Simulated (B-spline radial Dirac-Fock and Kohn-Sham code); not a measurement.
## The Ac atom: differential elastic cross section for electrons at 37.5 keV

Method: relativistic (Dirac) partial waves in the static field of the Dirac-Fock atom with Furness-McCarthy exchange, without polarisation or absorption potentials. Computed with a radial finite-basis atomic code.

```csv
θ (°),dσ/dΩ (Å²/sr),Sherman function
5,2.33,0.000
10,0.286,0.000
15,0.0811,-0.002
20,0.0339,-0.005
25,0.0165,-0.003
30,0.00900,0.005
35,0.00536,0.021
40,0.00343,0.044
45,0.00233,0.070
50,0.00166,0.092
55,0.00123,0.104
60,0.000954,0.102
65,0.000762,0.082
70,0.000627,0.044
75,0.000531,-0.009
80,0.000460,-0.072
85,0.000408,-0.141
90,0.000369,-0.210
95,0.000340,-0.273
100,0.000319,-0.327
105,0.000302,-0.369
110,0.000291,-0.398
115,0.000282,-0.414
120,0.000277,-0.417
125,0.000273,-0.410
130,0.000270,-0.393
135,0.000269,-0.368
140,0.000268,-0.338
145,0.000268,-0.303
150,0.000268,-0.264
155,0.000269,-0.223
160,0.000269,-0.180
165,0.000270,-0.136
170,0.000270,-0.091
175,0.000270,-0.046
```

The total elastic cross section is 0.579 Å², the first transport cross section 0.00779 Å² and the second, weighted with (3/2) sin²θ, 0.0149 Å². The mean deflection is ⟨1 − cos θ⟩ = 0.0134, and 0.31 % of the collisions scatter beyond 90°.

On this grid of angles the cross section has a minimum near 145°.

Phase shifts modulo π (rad) for κ = −1 to −5: -0.561, 1.061, 0.196, -0.381, -0.796.
